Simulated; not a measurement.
Reactions of Cl₃GeHS, SMILES `[SH][Ge]([Cl])([Cl])[Cl]`.

Computed with an electronic-structure code on PBE0-D4/def2-TZVP structures; ΔE is electronic, products minus reactants. CBS: MP2 limit from def2 TZ/QZ plus the TZ coupled-cluster correction, frozen cores. This one scheme is used for every species, atoms too. DFT in def2-TZVPP. B3LYP here is the variant with VWN-RPA as its local correlation; programs differ in this. Open shells (•) are unrestricted, without spin–orbit coupling. Spin–orbit coupling would lower the free atoms: a little for Cl, S; clearly for Ge. Bonds to Ge, Se are less sure, by a few kJ/mol each and by 10 to 20 or more in all where they break to atoms, as the def2 sets lack core-valence functions. Scalar relativity is left out up to krypton. Each species was taken in one conformer, which may not be the lowest.

```csv
reaction,CCSD(T)/CBS(def2) (kcal/mol)
`[SH][Ge]([Cl])([Cl])[Cl]` + H₂ → `[Cl][GeH]([Cl])[Cl]` + H₂S,6.5
`[SH][Ge]([Cl])([Cl])[Cl]` + H–F → `[F][Ge]([SH])([Cl])[Cl]` + HCl,2.7
`[SH][Ge]([Cl])([Cl])[Cl]` + H–F → `[F][Ge]([Cl])([Cl])[Cl]` + H₂S,?
`[SH][Ge]([Cl])([Cl])[Cl]` + CH₄ → `[CH3][Ge]([SH])([Cl])[Cl]` + HCl,15.0
`[SH][Ge]([Cl])([Cl])[Cl]` → 3 Cl• + Ge• + H• + S•,?
`[SH][Ge]([Cl])([Cl])[Cl]` + `C#N` → `N#[C][Ge]([Cl])([Cl])[Cl]` + H₂S,11.9
`[SH][Ge]([Cl])([Cl])[Cl]` + H₂S → `[SH][Ge]([SH])([Cl])[Cl]` + HCl,4.0
`[SH][Ge]([Cl])([Cl])[Cl]` + H₂O → `[OH][Ge]([Cl])([Cl])[Cl]` + H₂S,3.5
`[SH][Ge]([Cl])([Cl])[Cl]` + H₂Se → `[Cl][Ge]([Cl])([Cl])[SeH]` + H₂S,?
`[SH][Ge]([Cl])([Cl])[Cl]` → Cl₂ + `[SH][Ge][Cl]`,84.5
```

Question: Fill in the missing values. (An estimate is asked.)

Answer: Computed: `[SH][Ge]([Cl])([Cl])[Cl]` + H–F → `[F][Ge]([Cl])([Cl])[Cl]` + H₂S: -0.6 kcal/mol; `[SH][Ge]([Cl])([Cl])[Cl]` → 3 Cl• + Ge• + H• + S•: +408.2 kcal/mol; `[SH][Ge]([Cl])([Cl])[Cl]` + H₂Se → `[Cl][Ge]([Cl])([Cl])[SeH]` + H₂S: -3.1 kcal/mol.

Largest T1 diagnostic: 0.014, for `C#N`.

Wall-clock times of runs on species here (2 to 9 atoms): PBE0-D4/def2-TZVPP single point (19 runs), 0.05 to 7 s each; PBE0-D4/def2-TZVP relaxation (19 runs), 0.15 to 96 s each; CCSD(T)/def2-TZVPP single point (19 runs), 0.1 s to 3.5 min each; PBE0-D4/def2-TZVP vibrational analysis (19 runs), 0.15 s to 2.7 min each. They ran on 2 to 4 threads of various AMD EPYC, Arm Neoverse and Intel Xeon processors (where recorded). Some hosts were shared, and the program was a development build.
